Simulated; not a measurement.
Values are calculated unless marked as measured or tabulated.
All-electron atom: Fl in [Rn] 5f14 6d10 7s2 7p1 6f1 (a chosen configuration; the ground configuration is not known). Level of theory: Dirac Kohn-Sham, PBE, spin-unpolarised, spherical densities, point nucleus; open shells are shared between the two j in proportion to 2j + 1 (a radial shooting solver on a logarithmic mesh with Libxc functionals).

Radial electron density D(r) = 4 pi r^2 rho(r):

```
   r/bohr * D(r) (the largest magnitude, 233, reaches the edge; | marks zero)
 0.001934 |                                  *
 0.002343 |                                       *
 0.002817 |                                           *
 0.003386 |                                              *
  0.00407 |                                                *
 0.004892 |                                                 *
  0.00588 |                                                 *
 0.007124 |                                               *
 0.008564 |                                             *
  0.01029 |                                          *
  0.01237 |                                        *
  0.01487 |                                         *
  0.01788 |                                            *
  0.02166 |                                                 *
  0.02604 |                                                     *
   0.0313 |                                                      *
  0.03762 |                                                  *
  0.04522 |                                              *
  0.05479 |                                             *
  0.06586 |                                                 *
  0.07917 |                                                      *
  0.09516 |                                                      *
   0.1144 |                                              *
   0.1375 |                                       *
   0.1666 |                                       *
   0.2002 |                                           *
   0.2407 |                                       *
   0.2893 |                            *
   0.3478 |                   *
    0.418 |                 *
   0.5065 |                 *
   0.6088 |              *
   0.7318 |          *
   0.8797 |       *
    1.057 |     *
    1.281 |   *
     1.54 |  *
    1.851 | *
    2.225 |*
    2.675 *
    3.215 *
    3.895 *
    4.682 *
    5.628 *
    6.765 *
    8.132 *
    9.775 *
    11.84 *
    14.24 *
    17.11 *
    20.57 *
    24.72 *
    29.72 *
    36.01 *
```

D(r) has 6 maxima, at r = 0.00513, 0.0296, 0.0864, 0.205, 0.471, 16.3 bohr, and minima at 0.0130, 0.0522, 0.149, 0.402, 7.57 bohr, inside which lie 2.29, 10.49, 30.25, 63.76, 113.02 electrons.

Time and hardware: the calculation behind this took 0.3 s of wall time on one thread (processor not recorded).
